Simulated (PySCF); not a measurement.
In2(mu-NH2)2(Me)4 (C4H16In2N2), SMILES [CH3][In]([CH3])[NH2].[CH3][In]([CH3])[NH2] (of the two monomers; the molecule is their bridged dimer), neutral, multiplicity 1. Atoms are numbered in the order given.

```xyz
24

In     0.0000     0.0003     1.6872
In     0.0000     0.0003    -1.6872
N      1.5016     0.0057     0.0000
H      2.1207    -0.8076     0.0000
H      2.1153     0.8231     0.0000
C     -0.0003     2.0080     2.5456
H     -0.8919     2.1712     3.1701
H     -0.0004     2.7535     1.7351
H      0.8913     2.1714     3.1701
C      0.0001    -2.0151     2.5273
H     -0.8950    -2.1865     3.1446
H      0.8881    -2.1821     3.1558
H      0.0071    -2.7529     1.7097
N     -1.5015     0.0049     0.0000
H     -2.1202    -0.8087     0.0000
H     -2.1156     0.8220     0.0000
C     -0.0003     2.0080    -2.5456
H     -0.8919     2.1712    -3.1701
H      0.8913     2.1714    -3.1701
H     -0.0004     2.7535    -1.7351
C      0.0001    -2.0151    -2.5273
H     -0.8950    -2.1865    -3.1446
H      0.0071    -2.7529    -1.7097
H      0.8881    -2.1821    -3.1558
```
Charge 0, spin multiplicity 1.

The structure is a stationary point at B3LYP-D3(BJ)/def2-SVP. The isomer is the one that the SMILES or the coordinates give; other isomers of the formula were not compared. The def2 effective core potentials stand for the cores of In; spin–orbit coupling is left out. Other conformers were not sampled.

The numbers are results of r2SCAN/def2-SVP (PySCF), not measurements.

Gas-phase values at a fixed geometry.

The total energy is -651.65289 hartree and the point group is Cs. The highest occupied level is -5.80 eV and the lowest empty level is -0.04 eV. The orbital gap comes out as 5.77 eV, the dipole moment is 0.003 e·Å and the quadrupole, principal values (traceless, Buckingham form, about the centre of nuclear charge) is -7.82, -5.92, 13.74 D·Å. The mean static polarisability is 127.1 bohr³ (18.83 Å³) and the polarisability, principal values is 101.2, 139.6, 140.4 bohr³.
